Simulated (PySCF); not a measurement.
Gas-phase equilibrium of 1 mol SF6, 61 mol O2 at 1200 K and 0.100 bar, among 22 species (S2O, SO2, SF6, O2, F2, O, S2, SF, SOF2, S6, F, FO, O3, SO, S8, SF2, S, SF3, F2O, SF4, SF5, SO3). Only gases are allowed; each row takes one source of thermochemistry for all species, and Cantera finds the minimum.

Method: PySCF energies (xtb for GFN2) plus ideal-gas RRHO corrections (1 bar). † marks an energy on the PBE0/def2-TZVP geometry and frequencies; other levels use their own. MP2 and CCSD(T) freeze the core. Open shells (unrestricted) among the columns below: O2 (multiplicity 3), O (multiplicity 3, electronic degeneracy 9), F (multiplicity 2, electronic degeneracy 6); the rest are closed-shell singlets. GFN2 has no spin-polarisation term. Spin-orbit splitting is ignored; it lowers the true energy and changes the entropy of O, F. MP2 isn't extrapolated to the basis-set limit. CCSD(T) isn't extrapolated to the basis-set limit. The harmonic model lacks anharmonicity and excited electronic states, which grow with temperature; levels with a mode under 35 cm⁻¹ are left out. Strong static correlation: O3. Warning, large T1 diagnostic: O3, SO2 (CCSD(T)/def2-SVP†).

Molecules larger than those listed are left out. Table species left out: FO2, FS2F (FSSF), SO2F2, S2F2 (SSF2).

Mole fractions:

```json
[
 {"thermochemistry": "CCSD(T)/def2-SVP†", "x O2": "0.93", "x O3": "<1e-12", "x O": "1.1e-6", "x F": "0.057", "x SF6": "0.00099", "x SOF2": "0.014", "x SO2": "8.7e-6"},
 {"thermochemistry": "GFN2-xTB", "x O2": "0.0026", "x O3": "0.97", "x O": "<1e-12", "x F": "0.00035", "x SF6": "0.024", "x SOF2": "3.1e-5", "x SO2": "1.1e-7"},
 {"thermochemistry": "HF/def2-TZVP†", "x O2": "0.019", "x O3": "<1e-12", "x O": "0.92", "x F": "0.048", "x SF6": "<1e-12", "x SOF2": "8.0e-6", "x SO2": "0.0068"},
 {"thermochemistry": "MP2/def2-SVP†", "x O2": "0.97", "x O3": "3.3e-12", "x O": "1.0e-7", "x F": "0.015", "x SF6": "0.012", "x SOF2": "0.0036", "x SO2": "1.7e-6"},
 {"thermochemistry": "PBE0/def2-SVP†", "x O2": "0.98", "x O3": "<1e-12", "x O": "2.2e-8", "x F": "0.0076", "x SF6": "0.014", "x SOF2": "0.0017", "x SO2": "2.0e-8"},
 {"thermochemistry": "r2SCAN/def2-TZVP†", "x O2": "0.98", "x O3": "<1e-12", "x O": "1.3e-8", "x F": "0.0025", "x SF6": "0.015", "x SOF2": "0.00062", "x SO2": "1.5e-8"}
]
```
The most sensitive of these is O3: it spans a factor of 10^12.0 over these rows; at this temperature one factor of ten is RT ln 10 = 23 kJ/mol.
